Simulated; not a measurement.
Values are calculated unless marked as measured or tabulated.
All-electron atom: the radon ion Rn63+ in [Ar] 3d5.

Code: a radial shooting solver on a logarithmic mesh with Libxc functionals. Model: scalar-relativistic Kohn-Sham, exchange-only LDA, spin-polarised, spherical densities, point nucleus; open shells are filled with parallel spins first (spin-orbit coupling, left out, can overturn this in heavy ions).

Energy parts (hartree):
| part | energy |
|---|---|
| total | -19545.7379 |
| kinetic | 22936.9143 |
| electron-nucleus | -44741.0671 |
| Hartree | 2494.9062 |
| exchange | -236.4913 |

Orbitals (lengths in bohr, moments of r in powers of bohr; <r^-3> diverges for s and p1/2; r(max) is where P^2 peaks):
\begin{tabular}{lrrrr}
orbital & occ. & eigenvalue (hartree) & r(max) & <r^-3> \\ \hline
1s up & 1 & -3788.779 & 0.009122 & - \\
1s down & 1 & -3788.742 & 0.009122 & - \\
2s up & 1 & -822.4406 & 0.05332 & - \\
2s down & 1 & -821.3390 & 0.05328 & - \\
2p up & 3 & -722.5608 & 0.04479 & 36180 \\
2p down & 3 & -721.6267 & 0.04475 & 36270 \\
3s up & 1 & -309.0053 & 0.1471 & - \\
3s down & 1 & -307.7056 & 0.1472 & - \\
3p up & 3 & -280.2823 & 0.1471 & 9552 \\
3p down & 3 & -279.0029 & 0.1473 & 9492 \\
3d up & 5 & -256.2465 & 0.1183 & 1144 \\
3d down & 0 & -254.6741 & 0.1185 & 1140 \\
\end{tabular}

The highest occupied level is 3d up at -6972.8 eV. For comparison, the ionisation energy in NIST's Atomic Spectra Database is 6964 eV (theoretical). In exact Kohn-Sham theory the highest level is minus the ionisation energy, but local and semilocal functionals leave it too shallow, through self-interaction and a potential that decays too fast; potentials with the right tail come closer. Spin moment in Bohr magnetons: 5. The density falls to 0.001 e/bohr^3 at r = 0.52 bohr.

The run behind this needed 0.14 s of wall time on one thread (processor not recorded).
